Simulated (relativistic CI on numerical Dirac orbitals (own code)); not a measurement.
## Calculated levels, Sg XIII

Calculated at this level of theory: Dirac-Coulomb-Breit CI, separate exchange-only KLI orbitals for each configuration, QED by a radiative potential, unscaled Slater integrals (own radial code, finite nucleus).

Configurations in the expansion (outside the closed core [Xe] 4f14 5d10): 5f8 6s2 6p6, 5f10 6s2 6p4, 5f9 6s2 6p5, 5f10 6p6, 5f10 6s 6p5, 5f9 6s 6p6, 5f7 6s2 6p6 6d, 5f8 6s 6p6 7s, 5f6 6s2 6p6 7s2, 5f8 6p6 7s2. Levels of other configurations are missing.

```tsv
No.	Configuration	Term	J	E (eV)	%	Next component (%)	Lifetime (s)	jj configuration (%)
1	5f10 6s2 6p4	7K	10	0.0000	50	39 5L		5f7/2^4 6p3/2^2 (85)
2	5f10 6s2 6p4	5K	9	1.5080	40	31 7I	8.90e-02	5f7/2^4 6p3/2^2 (79)
3	5f10 6s2 6p4	5I	8	1.8503	49	17 3K	8.63e+00	5f7/2^4 6p3/2^2 (83)
4	5f10 6s2 6p4	5H	7	1.9943	38	26 3I	1.85e+02	5f7/2^4 6p3/2^2 (89)
5	5f10 6s2 6p4	5G	6	3.1133	28	27 3H	2.72e-01	5f7/2^4 6p3/2^2 (85)
6	5f10 6s2 6p4	3P	0	3.2576	61	21 5D		5f7/2^4 6p3/2^2 (96)
7	5f10 6s2 6p4	3D	3	3.5316	26	17 3F		5f7/2^4 6p3/2^2 (94)
8	5f10 6s2 6p4	3F	4	3.5961	28	21 5D		5f7/2^4 6p3/2^2 (92)
9	5f10 6s2 6p4	5H	7	3.6193	37	21 7G	8.01e-02	5f7/2^4 6p3/2^2 (82)
10	5f10 6s2 6p4	5I	8	3.6700	37	22 7H	6.38e-02	5f7/2^4 6p3/2^2 (80)
11	5f10 6s2 6p4	5G	6	3.9011	31	22 3H	1.43e-01	5f7/2^4 6p3/2^2 (77)
12	5f10 6s2 6p4	7K	9	4.2457	38	27 5L	7.54e-04	5f5/2^5 5f7/2^5 6p3/2^2 (83)
13	5f10 6s2 6p4	3G	5	4.2846	29	20 5F	2.18e-01	5f7/2^4 6p3/2^2 (86)
14	5f10 6s2 6p4	5H	7	4.4416	26	17 3I	1.28e-02	5f7/2^4 6p3/2^2 (53)
15	5f10 6s2 6p4	5I	8	4.6226	29	22 7K	2.64e-03	5f5/2^5 5f7/2^5 6p3/2^2 (64)
16	5f10 6s2 6p4	5G	6	4.6844	33	19 3H	1.87e-01	5f7/2^4 6p3/2^2 (73)
17	5f10 6s2 6p4	5F	5	4.9035	22	20 3G	8.07e-02	5f7/2^4 6p3/2^2 (67)
18	5f10 6s2 6p4	3F	4	4.9782	22	20 5D	1.42e-01	5f7/2^4 6p3/2^2 (79)
19	5f10 6s2 6p4	3H	6	5.0600	26	24 5G	3.14e-02	5f7/2^4 6p3/2^2 (67)
20	5f10 6s2 6p4	3P	1	5.1047	26	20 3D	8.15e-02	5f7/2^4 6p3/2^2 (92)
21	5f10 6s2 6p4	3D	3	5.1414	19	18 3F	1.03e-01	5f7/2^4 6p3/2^2 (84)
22	5f10 6s2 6p4	3F	4	5.3225	24	20 3G	3.97e-01	5f7/2^4 6p3/2^2 (76)
23	5f10 6s2 6p4	5I	7	5.3645	30	15 3I	1.54e-03	5f5/2^5 5f7/2^5 6p3/2^2 (71)
24	5f10 6s2 6p4	5I	8	5.4141	27	24 3K	2.76e-03	5f5/2^5 5f7/2^5 6p3/2^2 (48)
25	5f10 6s2 6p4	5H	6	5.6073	17	13 3H	1.80e-03	5f5/2^5 5f7/2^5 6p3/2^2 (61)
26	5f10 6s2 6p4	3D	2	5.6938	19	17 3P	3.55e-02	5f7/2^4 6p3/2^2 (86)
27	5f10 6s2 6p4	3F	4	5.7923	18	15 5D	1.70e-01	5f7/2^4 6p3/2^2 (60)
28	5f10 6s2 6p4	5G	5	5.8796	17	16 7H	9.50e-03	5f5/2^5 5f7/2^5 6p3/2^2 (49)
29	5f10 6s2 6p4	3D	2	5.9321	20	14 3P	2.32e-01	5f7/2^4 6p3/2^2 (74)
30	5f10 6s2 6p4	3F	4	6.0319	17	16 5F	2.00e-02	5f7/2^4 6p3/2^2 (55)
31	5f10 6s2 6p4	5L	10	6.0382	29	29 3M	1.00e-03	5f5/2^5 5f7/2^5 6p3/2^2 (77)
32	5f10 6s2 6p4	3D	3	6.0421	16	15 3F	7.94e-02	5f7/2^4 6p3/2^2 (69)
33	5f10 6s2 6p4	3G	5	6.2800	22	21 5F	6.43e-03	5f7/2^4 6p3/2^2 (56)
34	5f10 6s2 6p4	3H	6	6.3229	22	20 5G	3.65e-03	5f7/2^4 6p3/2^2 (61)
35	5f10 6s2 6p4	7G	7	6.4453	37	21 5H	3.98e-03	5f5/2^5 5f7/2^5 6p3/2^2 (78)
36	5f10 6s2 6p4	5D	4	6.5581	20	18 7P	8.27e-03	5f5/2^5 5f7/2^5 6p3/2^2 (50)
37	5f10 6s2 6p4	3F	2	6.5802	21	18 5G	9.85e-02	5f7/2^4 6p3/2^2 (65)
38	5f10 6s2 6p4	5K	9	6.5985	29	20 3L	1.13e-03	5f5/2^5 5f7/2^5 6p3/2^2 (82)
39	5f10 6s2 6p4	5H	5	6.6096	19	14 5F	2.85e-03	5f5/2^5 5f7/2^5 6p3/2^2 (59)
40	5f10 6s2 6p4	5G	6	6.6329	22	16 5I	2.50e-03	5f5/2^5 5f7/2^5 6p3/2^2 (76)
41	5f10 6s2 6p4	3D	3	6.6772	16	15 5D	7.84e-03	5f7/2^4 6p3/2^2 (53)
42	5f10 6s2 6p4	5G	5	7.0155	19	16 7F	2.41e-03	5f5/2^5 5f7/2^5 6p3/2^2 (70)
43	5f10 6s2 6p4	5I	8	7.0711	25	25 7H	1.25e-03	5f5/2^5 5f7/2^5 6p3/2^2 (79)
44	5f10 6s2 6p4	5I	7	7.1781	20	18 5K	1.10e-03	5f5/2^5 5f7/2^5 6p3/2^2 (87)
45	5f10 6s2 6p4	3P	1	7.2133	27	26 5D	2.29e-03	5f5/2^5 5f7/2^5 6p3/2^2 (93)
```

Energies count from the lowest computed level; lifetimes are radiative, by E1, M1, E2, M2 decay to levels of this space only; some are left blank where a channel outside the calculation adds to the decay or the decay crosses a small, uncertain gap. Filled j subshells are mostly left out of the jj labels.

The mean weight of the leading LS term, summed over parents, in these 45 levels is 27 %, and that of the leading jj configuration (from the same eigenvectors) 74 %, so jj coupling describes them better and the LS labels are nominal.

At this charge energies of transitions that change n are usually good to better than 1 %, and those within a shell (Δn = 0) to a few per cent. Terms inside the open d or f shell come out 10 to 20 % too wide with unscaled integrals. Levels and lines within the n = 5 or 6 shells can be off by up to 10 % or somewhat more, and those that change n by about 2 %, since core polarisation is missing. The computed lowest level isn't the tabulated ground level, which NIST ASD gives as 5f8 7F6.

LS names give the leading component of a level, which can be under half, so a name can repeat, a term be missing and a line seem to break the LS rules.

The calculation behind this took 14 s of wall time on one thread (processor not recorded).
